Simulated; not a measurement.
# Molecular dynamics of CH$_{7}$ClNOSi

Input:

```yaml
crystal:
  periodic: [false, false, false]
  atoms:
    - { symbol: Si, position_ang: [0.153672, -0.003244, -0.044679] }
    - { symbol: H, position_ang: [0.194368, 0.029864, 1.466818] }
    - { symbol: "N", position_ang: [1.705172, 0.28136, -0.715566] }
    - { symbol: H, position_ang: [2.526117, -0.232828, -0.398319] }
    - { symbol: H, position_ang: [1.831607, 0.664384, -1.65062] }
    - { symbol: H, position_ang: [-0.784549, 1.004934, -0.632671] }
    - { symbol: O, position_ang: [-0.413795, -1.578247, -0.356402] }
    - { symbol: C, position_ang: [-1.445876, -2.122182, 0.42512] }
    - { symbol: H, position_ang: [-1.208714, -2.006759, 1.533103] }
    - { symbol: H, position_ang: [-2.415095, -1.609457, 0.268464] }
    - { symbol: H, position_ang: [-1.53212, -3.199443, 0.210059] }
    - { symbol: Cl, position_ang: [-0.670788, -1.18458, 3.401794] }
magnetization:
  spin_polarized: true
  initial_magnetization: 1
basis:
  gaussian: { orbitals: "6-31G*" }
hamiltonian:
  xc: pbe
  dispersion: d4
md:
  timestep: 0.5
  n_steps: 200
  ensemble: nve
  temperature: 300.0
  initial_velocities: maxwell_boltzmann
  seed: 3361
```

Run as:

```bash
$ dft run input.yaml --threads 4 --pin off --max-ram 5120MiB --backend cpu --events-out ev --progress --plain --runs-dir out
```

It starts at the highest image of a converged band, a first-order saddle point between two minima.

Output, in part (step lines, the closing report, with atoms numbered from 0):

```
md step     0: t =     0.00 fs  T =   300.0 K  F+E_penalty+E_count = -25072.62525765 eV  E_kin = 0.387780 eV  conserved = -25072.23747765 eV  (135 SCF iters)
md step     1: t =     0.50 fs  T =   294.1 K  F+E_penalty+E_count = -25072.61752462 eV  E_kin = 0.380097 eV  conserved = -25072.23742755 eV  (43 SCF iters)
md step     2: t =     1.00 fs  T =   276.9 K  F+E_penalty+E_count = -25072.59512284 eV  E_kin = 0.357941 eV  conserved = -25072.23718137 eV  (43 SCF iters)
md step     3: t =     1.50 fs  T =   251.7 K  F+E_penalty+E_count = -25072.56210767 eV  E_kin = 0.325309 eV  conserved = -25072.23679906 eV  (43 SCF iters)
md step     4: t =     2.00 fs  T =   223.0 K  F+E_penalty+E_count = -25072.52461340 eV  E_kin = 0.288223 eV  conserved = -25072.23639007 eV  (43 SCF iters)
md step     5: t =     2.50 fs  T =   195.8 K  F+E_penalty+E_count = -25072.48914674 eV  E_kin = 0.253077 eV  conserved = -25072.23606984 eV  (43 SCF iters)
md step     6: t =     3.00 fs  T =   174.0 K  F+E_penalty+E_count = -25072.46079441 eV  E_kin = 0.224880 eV  conserved = -25072.23591417 eV  (42 SCF iters)
md step     7: t =     3.50 fs  T =   159.5 K  F+E_penalty+E_count = -25072.44205803 eV  E_kin = 0.206126 eV  conserved = -25072.23593186 eV  (43 SCF iters)
[... lines left out ...]
Total energy: -25072.56507210 eV, -921.3997716047 hartree
Atom 0 at     0.163177     0.155005    -0.330332 Å, force    -0.367187     0.019516     0.091204 eV/Å
Atom 1 at    -0.084894     0.946366     0.926302 Å, force     0.223991    -0.124022    -0.147861 eV/Å
Atom 2 at     1.789861     0.243104    -0.896548 Å, force    -0.154335    -0.387050    -0.299251 eV/Å
Atom 3 at     2.488037    -0.012083    -0.207043 Å, force     0.473469    -0.079812     0.161206 eV/Å
Atom 4 at     1.979533    -0.254875    -1.787022 Å, force    -0.060678     0.373840     0.501276 eV/Å
Atom 5 at    -0.621440     0.685685    -1.472102 Å, force    -0.347262    -0.041139    -0.133054 eV/Å
Atom 6 at    -0.318888    -1.464881    -0.010405 Å, force     0.412714    -0.135390    -0.064860 eV/Å
Atom 7 at    -1.393757    -1.983476     0.655222 Å, force    -0.975039     0.086329    -0.467410 eV/Å
Atom 8 at    -1.388527    -1.745480     1.802414 Å, force     0.390624     0.145132     0.261031 eV/Å
Atom 9 at    -2.371308    -1.581969     0.313952 Å, force     0.013698     0.273245     0.113457 eV/Å
Atom 10 at    -1.463025    -3.080660     0.595970 Å, force     0.481975    -0.140302    -0.000292 eV/Å
Atom 11 at    -0.770190    -1.401704     3.483249 Å, force    -0.091969     0.009653    -0.015446 eV/Å
Dipole moment:     0.118058    -0.085099    -0.842160 e Å
```

The steps, from the saved trajectory:

```tsv
time (fs)	T (K)	potential energy less start (eV)	conserved less start (meV/atom)
0	300	0.000	0.00
3	174	0.164	0.13
6	157	0.186	0.08
9	168	0.172	0.08
12	162	0.180	0.09
15	179	0.157	0.09
18	171	0.168	0.06
21	145	0.202	0.12
24	206	0.122	0.03
27	118	0.236	0.11
30	152	0.193	0.11
33	240	0.078	0.01
36	153	0.191	0.13
39	187	0.146	0.05
42	164	0.176	0.10
45	222	0.102	0.08
48	228	0.093	0.05
51	130	0.222	0.14
54	238	0.081	0.05
57	238	0.081	0.08
60	213	0.113	0.09
63	226	0.097	0.06
66	196	0.136	0.13
69	274	0.034	0.02
72	186	0.149	0.12
75	196	0.136	0.11
78	282	0.023	0.02
81	181	0.156	0.14
84	207	0.121	0.05
87	194	0.138	0.10
90	239	0.080	0.09
93	277	0.031	0.03
96	162	0.180	0.14
99	230	0.091	0.05
```

All steps were run. The conserved energy stayed within 0.15 meV per atom of its start (net change 0.038 meV per atom), so the integration is sound. A run of 0.1 ps of so small a system gives no equilibrium averages.

Between its relaxed ends the band would form H2–Cl12. These pairs go: H2–Cl12 2.44 → 3.54 Å. In the last frame they stand as before the step (other bonds may differ from the relaxed reactants and products). It ends as CH7NOSi + Cl. Pairs count as bonded within 1.25 times the sum of covalent radii (0.12 Å more for H–H).

Last frame:

```xyz
12
Properties=species:S:1:pos:R:3
Si 0.163 0.155 -0.330
H -0.085 0.946 0.926
N 1.790 0.243 -0.896
H 2.488 -0.012 -0.207
H 1.980 -0.255 -1.787
H -0.621 0.686 -1.472
O -0.319 -1.465 -0.010
C -1.394 -1.984 0.655
H -1.389 -1.746 1.802
H -2.371 -1.582 0.314
H -1.463 -3.081 0.596
Cl -0.770 -1.402 3.483
```

Time of the run: 6.6 min on 4 threads of Arm Neoverse V1 (shared host), peak memory 0.2 GiB.
